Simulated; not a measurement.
(Me2Ga-mu-Br)2 (C₄H₁₂Br₂Ga₂). The state is a singlet with charge 0. Geometry r2SCAN-D4/def2-SVP; atoms count from 1.

```xyz
20

Ga    0.044   -1.749   -0.155
C    -1.074   -2.616    1.193
C     1.189   -2.355   -1.618
Br    1.453   -0.064    1.138
Ga   -0.038    1.750    0.147
C    -1.192    2.320    1.618
C     1.072    2.650   -1.186
Br   -1.427    0.067   -1.172
H    -1.857   -3.224    0.712
H    -0.466   -3.275    1.834
H    -1.560   -1.862    1.829
H     0.603   -2.930   -2.353
H     1.996   -3.000   -1.235
H     1.643   -1.494   -2.129
H    -2.009    2.958    1.242
H    -0.616    2.895    2.360
H    -1.633    1.446    2.118
H     1.557    1.911   -1.840
H     0.459    3.321   -1.809
H     1.854    3.250   -0.694
```

Question: Estimate the Mulliken populations from the PBE0/def2-TZVP orbitals of the program.

Answer: 
```tsv
atom	charge (e)
Ga1	0.49
C2	-0.51
C3	-0.51
Br4	-0.34
Ga5	0.49
C6	-0.51
C7	-0.51
Br8	-0.34
H9	0.14
H10	0.14
H11	0.15
H12	0.14
H13	0.14
H14	0.15
H15	0.14
H16	0.14
H17	0.15
H18	0.15
H19	0.14
H20	0.14
```
Mulliken values and Mayer orders depend strongly on the basis.

Question: And the Mayer bond orders between bonded heavy atoms (over 0.3)?

Answer: Ga1–C2 1.01 (1.95 Å); Ga1–C3 1.01 (1.95 Å); Ga1–Br4 0.51 (2.55 Å); Ga1–Br8 0.51 (2.55 Å); Br4–Ga5 0.51 (2.55 Å); Ga5–C6 1.01 (1.95 Å); Ga5–C7 1.01 (1.95 Å); Ga5–Br8 0.51 (2.55 Å).
